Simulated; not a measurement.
Born–Oppenheimer molecular dynamics of BF3H2 (6 atoms, charge 0, multiplicity 1). It starts at the highest image of a converged band. Of that band: Neighbouring images differ by up to 2.2 eV, so the band resolves the path poorly. A vibrational analysis at the climbing image gives one clearly imaginary mode, 1771i cm⁻¹: a first-order saddle point.

All numbers below come from RHF/def2-SVP.

* ensemble: NVE (velocity Verlet)
* time step: 0.5 fs
* steps asked: 200
* starting velocities drawn for: 300 K
* seed: 6017

First frame:

```xyz
6
Properties=species:S:1:pos:R:3
B 0.013 -0.252 0.016
F 0.016 0.083 1.550
F 1.138 0.130 -0.540
F -1.135 0.082 -0.524
H 0.046 -1.555 0.366
H 0.033 -1.014 1.266
```

(1) What does the run give?

(2) What happens to the structure?

(3) How do temperature and energy run in time?

## Answers

(1) All steps were run.

- steps done: 200
- time covered: 100 fs
- mean temperature over the second half: 4401 K
- spread of the potential energy over the second half: 57.3 meV per atom
- mean potential energy of the second half above the start: -353.5 meV per atom

The conserved energy stayed within 0.5 meV per atom of its start (net change -0.029 meV per atom), so the integration is sound. The kinetic energy rose, since the run started high on the potential surface and went downhill. It ends in pieces (BF3 + H2), so much of that is their flight and rotation, not heat. A run of 0.1 ps of so small a system gives no equilibrium averages. The orbitals stay closed-shell, which can raise the energy where a bond breaks towards radicals; this wasn't checked here.

(2) Between its relaxed ends the band would form B1–H5, F2–H6 and break B1–F2, H5–H6. These pairs go: B1–H5 1.35 → 12.20 Å, F2–H6 1.13 → 13.29 Å, B1–F2 1.57 → 1.39 Å, H5–H6 1.05 → 0.73 Å. In the last frame they stand as before the step (other bonds may differ from the relaxed reactants and products). It ends as BF3 + H2. Pairs count as bonded within 1.25 times the sum of covalent radii (0.12 Å more for H–H). The details hang on the random start.

(3) 
| time (fs) | T (K) | potential energy less start (eV) | conserved less start (meV/atom) |
| --- | --- | --- | --- |
| 0 | 300 | 0.000 | 0.00 |
| 3 | 211 | 0.046 | 0.08 |
| 6 | 326 | -0.013 | 0.14 |
| 9 | 1149 | -0.438 | 0.18 |
| 12 | 2797 | -1.291 | 0.06 |
| 15 | 4458 | -2.151 | -0.21 |
| 18 | 4940 | -2.401 | -0.33 |
| 21 | 4856 | -2.356 | -0.07 |
| 24 | 5288 | -2.581 | -0.38 |
| 27 | 4553 | -2.199 | -0.01 |
| 30 | 3633 | -1.722 | 0.23 |
| 33 | 3728 | -1.772 | 0.07 |
| 36 | 4389 | -2.115 | -0.16 |
| 39 | 4813 | -2.335 | -0.23 |
| 42 | 5015 | -2.438 | -0.07 |
| 45 | 5329 | -2.601 | -0.14 |
| 48 | 4805 | -2.329 | 0.01 |
| 51 | 3793 | -1.805 | 0.11 |
| 54 | 3502 | -1.656 | -0.02 |
| 57 | 4154 | -1.994 | -0.16 |
| 60 | 4880 | -2.370 | -0.27 |
| 63 | 4642 | -2.244 | 0.16 |
| 66 | 5029 | -2.445 | -0.03 |
| 69 | 5388 | -2.633 | -0.36 |
| 72 | 4395 | -2.118 | -0.10 |
| 75 | 3575 | -1.693 | 0.02 |
| 78 | 3679 | -1.747 | 0.06 |
| 81 | 4435 | -2.138 | 0.02 |
| 84 | 4999 | -2.430 | -0.07 |
| 87 | 5106 | -2.485 | 0.00 |
| 90 | 5366 | -2.622 | -0.39 |
| 93 | 4677 | -2.264 | -0.24 |
| 96 | 3594 | -1.702 | 0.17 |
| 99 | 3477 | -1.641 | 0.25 |

Time of the run: 110 s on 1 thread of Arm Neoverse V1, with other jobs on the host, peak memory 0.1 GiB.
